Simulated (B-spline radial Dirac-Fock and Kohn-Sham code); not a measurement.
Ac: non-radiative channels of the N5 vacancy

System: the free actinium atom, configuration [Rn] 6d2 7s1 (not the ground configuration).

Input of the calculation (task.json; shells as n, l, electrons):

```json
{"items": [{
  "Z": 89,
  "q": 0,
  "cfg": [[1, 0, 2], [2, 0, 2], [2, 1, 6], [3, 0, 2], [3, 1, 6], [3, 2, 10], [4, 0, 2], [4, 1, 6], [4, 2, 10], [4, 3, 14], [5, 0, 2], [5, 1, 6], [5, 2, 10], [6, 0, 2], [6, 1, 6], [6, 2, 2], [7, 0, 1]],
  "A": 227,
  "rrms": 5.6697,
  "do": ["binding", "quiet", "decay"],
  "holes": ["K", "L1", "L2", "L3", "M1", "M2", "M3", "M4", "M5", "N1", "N2", "N3", "N4", "N5", "N6", "N7"]
}]}
```

Run with: `python xray_run.py task.json out`

Model: independent-particle radiative and Coulomb Auger rates from relativistic LDA hole-state orbitals, with Dirac-Fock energies. Program: an atomic code on a B-spline grid. Kinetic energies are configuration averages from the vacuum level; the two-hole energies are estimated from single-hole states.

| transition | kinetic energy (eV) | width (meV) | share (%) |
| --- | --- | --- | --- |
| N5-N6O1 | 21.81 | 83.6 | 1.3 |
| N5-N7O1 | 30.42 | 752 | 11.8 |
| N5-N6O2 | 83.21 | 54.1 | 0.9 |
| N5-N7O2 | 91.58 | 794 | 12.5 |
| N5-N6O3 | 127.2 | 104 | 1.6 |
| N5-N7O3 | 135.9 | 756 | 11.9 |
| N5-O1O3 | 169.6 | 23.2 | 0.4 |
| N5-N6O4 | 220.9 | 46.4 | 0.7 |
| N5-N6O5 | 227.3 | 683 | 10.8 |
| N5-O2O3 | 228.5 | 24.5 | 0.4 |
| N5-N7O4 | 229.2 | 696 | 11.0 |
| N5-N7O5 | 236.0 | 1280 | 20.1 |
| N5-O1O4 | 260.4 | 19.8 | 0.3 |
| N5-O1O5 | 266.9 | 90.7 | 1.4 |
| N5-N7P1 | – | 142 | 2.2 |
| N5-N7P2 | 298.7 | 122 | 1.9 |
| N5-N7P3 | 306.5 | 111 | 1.7 |
| N5-O2O5 | 327.0 | 72.6 | 1.1 |
| N5-O3O5 | 371.3 | 97.9 | 1.5 |
| N5-O4O5 | 462.1 | 93.3 | 1.5 |
| N5-O5O5 | 468.6 | 104 | 1.6 |

A dash stands for an energy that rests on an unreliable hole state.

Coster-Kronig rates are the weakest part of this model and often come out 1.5 to 2.5 times too large. The listed channels hold 97 % of the non-radiative rate. Summed by principal shells, of 6.35 eV in all: NNO 82.6 %, NOO 9.1 %, NNP 7.1 %, NOP 1.0 %.
